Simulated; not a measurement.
The numbers below are computed, except where a source is named.
Species: the argon ion Ar2+. Configuration: [Ne] 3s2 3p4. Level of theory: scalar-relativistic Kohn-Sham, LDA (Slater exchange, Perdew-Wang correlation), spin-unpolarised, spherical densities, point nucleus (a radial shooting solver on a logarithmic mesh with Libxc functionals).

Normalised radial functions P(r) = r R(r), r in bohr:

r	1s
0.002797	0.4060
0.004009	0.5676
0.005701	0.7805
0.008171	1.0668
0.01162	1.4216
0.01665	1.8560
0.02368	2.3205
0.03394	2.7615
0.04826	3.0366
0.06917	3.0014
0.09836	2.5546
0.141	1.7460
0.2005	0.8953
0.2873	0.2957
0.4086	0.0560
0.5856	0.0044
0.8327	0.0001
1.193	0.0000
1.697	0.0000
2.432	0.0000
3.459	0.0000
4.957	0.0000

1s: eigenvalue -3141.2 eV, 0 radial nodes, <r> = 0.0859 bohr, 90 % of the charge inside 0.153 bohr.

The calculation behind this took 0.06 s of wall time on one thread of Intel Xeon Platinum 8375C. The host was shared with other jobs.
